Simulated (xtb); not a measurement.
xtb input:

```bash
xtb mol.xyz --gfn 2 --sp --chrg 1 --uhf 3
```
mol.xyz:
```
3

W      0.00265097     0.00307094    -0.12018062
F      1.78062760     0.02065699     0.53444417
F     -1.80242446    -0.04590694     0.45370758
```

Problem. What final total energy does it print?

Solution. -11.24405 Eh (GFN2-xTB).
